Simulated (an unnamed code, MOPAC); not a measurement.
C9H23N3Sn, SMILES `C=C[CH2][Sn]([N](C)C)([N](C)C)[N](C)C`, neutral singlet in the gas phase. In the def2 sets core potentials replace the inner electrons of Sn.

Cartesian coordinates (Å):
SMILES: C=C[CH2][Sn]([N](C)C)([N](C)C)[N](C)C
```xyz
36

C     -1.2462     3.7128    -0.9064
C     -1.7622     2.6117    -0.3495
C     -1.7523     1.2481    -0.9374
Sn    -0.2654    -0.1063    -0.1137
N     -0.0007     0.1134     1.8997
C      0.7047    -0.9252     2.6062
C      0.1624     1.4139     2.4926
N     -0.7290    -2.0859    -0.2253
C     -0.5229    -2.8004    -1.4561
C     -1.7862    -2.6124     0.5946
N      1.4291    -0.0066    -1.2532
C      2.5668    -0.7716    -0.8127
C      1.7765     1.1895    -1.9701
H     -1.2887     4.6785    -0.3974
H     -0.7673     3.6894    -1.8909
H     -2.2361     2.7028     0.6361
H     -1.5519     1.2652    -2.0199
H     -2.7086     0.7267    -0.7768
H      1.7940    -0.7239     2.7052
H      0.5897    -1.8911     2.0907
H      0.3068    -1.0445     3.6338
H     -0.3660     2.1875     1.9161
H     -0.2496     1.4341     3.5215
H      1.2255     1.7316     2.5702
H      0.2681    -2.3175    -2.0506
H     -0.2065    -3.8447    -1.2612
H     -1.4348    -2.8574    -2.0908
H     -1.5755    -3.6595     0.8909
H     -1.8882    -2.0267     1.5222
H     -2.7776    -2.6199     0.0894
H      2.2415    -1.6933    -0.3039
H      3.1908    -1.0795    -1.6752
H      3.2337    -0.2193    -0.1147
H      2.3906     1.9056    -1.3808
H      0.8759     1.7297    -2.3012
H      2.3590     0.9459    -2.8810
```
Charge 0, multiplicity 1.

All levels are single points at this geometry (PBE0-D3(BJ)/def2-SVP); Pople sets use spherical d functions. Orbital energies aren't observables, and empty levels follow the basis.

PM7 in MOPAC gives HOMO (eV) = -7.39.

**Question.** Estimate the HOMO (eV) from each of these levels: CAM-B3LYP-D3(BJ)/def2-SVP in the unnamed code; PBE-D3(BJ)/def2-SVP in the unnamed code; PBE0-D3(BJ)/def2-SVP in the unnamed code; AM1 in MOPAC; PM3 in MOPAC; PM6 in MOPAC.

**Answer.** 
```json
[
 {"level": "CAM-B3LYP-D3(BJ)/def2-SVP in the unnamed code", "HOMO (eV)": "-6.85"},
 {"level": "PBE-D3(BJ)/def2-SVP in the unnamed code", "HOMO (eV)": "-4.23"},
 {"level": "PBE0-D3(BJ)/def2-SVP in the unnamed code", "HOMO (eV)": "-5.53"},
 {"level": "AM1 in MOPAC", "HOMO (eV)": "-8.14"},
 {"level": "PM3 in MOPAC", "HOMO (eV)": "-8.45"},
 {"level": "PM6 in MOPAC", "HOMO (eV)": "-7.64"}
]
```
